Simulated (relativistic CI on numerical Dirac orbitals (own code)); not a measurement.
Judd-Ofelt analysis for Es4+

Calculated at this level of theory: Dirac-Coulomb-Breit CI, orbitals from a KLI potential per configuration, a model potential for QED, valence Slater integrals scaled by 0.85 (own radial code, finite nucleus).

Configuration 5f⁹ alone, in intermediate coupling. Take Ω₂ = 1.8, Ω₄ = 4.46, Ω₆ = 2.83 (10⁻²⁰ cm²) and refractive index n = 2.05 as given. A_ED = 64π⁴e²ν³ n(n² + 2)²/[27h(2J + 1)] Σ Ω_λ |U^λ|², in Gaussian units with ν in cm⁻¹, and A_MD is n³ times the free-ion magnetic-dipole rate; a dash marks a rate that is forbidden or under 2 % of the level's free-ion decay.

Emitting level ⁶H°11/2 at 13922 cm⁻¹ (radiative decay alone: multiphonon quenching in a host is left out, and the level can lie too high or too low):

| To | ν (cm⁻¹) | U² squared | U⁴ squared | U⁶ squared | Free-ion A(M1) (s⁻¹) |
| --- | --- | --- | --- | --- | --- |
| ⁶H°15/2 | 13922 | 0.2258 | 0.6384 | 0.0537 | - |
| ⁴F°9/2 | 5818 | 0.0936 | 0.0119 | 0.0032 | 3.58 |
| ⁶F°11/2 | 5504 | 0.2405 | 0.0434 | 0.0036 | 1.85 |
| ⁶H°13/2 | 4468 | 0.4621 | 0.0075 | 0.3700 | 3.41 |

Problem. Give the rates, branching ratios and the radiative lifetime.

Solution. The rates are:

```csv
To,λ (nm),A_ED (s⁻¹),A_MD (s⁻¹),β (%)
⁶H°15/2,718,4860,0,95.2
⁴F°9/2,1719,24,30.9,1.1
⁶F°11/2,1817,56.1,15.9,1.4
⁶H°13/2,2238,90.1,29.4,2.3
```

τ_rad = 1.96e-04 s. Computed level positions enter as ν³, so measured ones would change the rates. For the strongest line (718 nm) and an assumed effective width Δλ = 15 nm (300 cm⁻¹), the Füchtbauer-Ladenburg formula σ = λ⁴A/(8πcn²Δλ) gives a peak emission cross-section of 2.6 × 10⁻²⁰ cm². The line to ⁶H°13/2 has a large U² element and is therefore hypersensitive to the surroundings through Ω₂.

Cost: the calculation behind this took 0.4 s of wall time on one thread (processor not recorded).
